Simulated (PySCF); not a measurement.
Someone meant to run PBE/def2-SVP (PySCF) on O$_{3}$W, charge -1, doublet, geometry from GFN2-xTB (such geometries of metal compounds can be far from the true shape) (the multiplicity is a formal guess) (core potentials on W).

PySCF was given this input:
```python
from pyscf import gto, scf, dft

mol = gto.M(
    atom='''
W     0.00000000    0.00000000    0.00000000
O     1.54088556   -0.32207064   -0.68740617
O    -0.49883780   -0.83178938    1.41769966
O    -1.04204776    1.15386002   -0.73029349
''',
    basis='def2-spv',
    ecp={'W': 'def2-spv'},
    charge=-1,
    spin=1,
    verbose=4,
)

mf = dft.UKS(mol)
mf.xc = 'pbe'
mf.kernel()
mf.analyze()
```

What the program printed (banner, timings and long lists left out):

```
Traceback (most recent call last):
  File "site-packages/pyscf/gto/basis/__init__.py", line 695, in load
  File "site-packages/basis_set_exchange/api.py", line 213, in get_basis
  File "site-packages/basis_set_exchange/api.py", line 84, in _get_basis_metadata
KeyError: 'Basis set def2-spv does not exist'

During handling of the above exception, another exception occurred:

Traceback (most recent call last):
  File "input.py", line 3, in <module>
  File "site-packages/pyscf/gto/mole.py", line 119, in M
  File "site-packages/pyscf/gto/mole.py", line 2563, in build
  File "site-packages/pyscf/gto/mole.py", line 458, in format_basis
  File "site-packages/pyscf/gto/mole.py", line 493, in converter
  File "site-packages/pyscf/gto/mole.py", line 486, in load
  File "site-packages/pyscf/gto/basis/__init__.py", line 698, in load
pyscf.lib.exceptions.BasisNotFoundError: def2-spv
```

Question: What went wrong, and how is it mended?

Answer: The basis name is misspelt as def2-spv. The program stops before any SCF cycle: `pyscf.lib.exceptions.BasisNotFoundError: def2-spv`. Mend: type def2-SVP.
```diff
 ''',
-    basis='def2-spv',
-    ecp={'W': 'def2-spv'},
+    basis='def2-svp',
+    ecp={'W': 'def2-svp'},
     charge=-1,
```
The mended run converges to -292.59101 Eh.
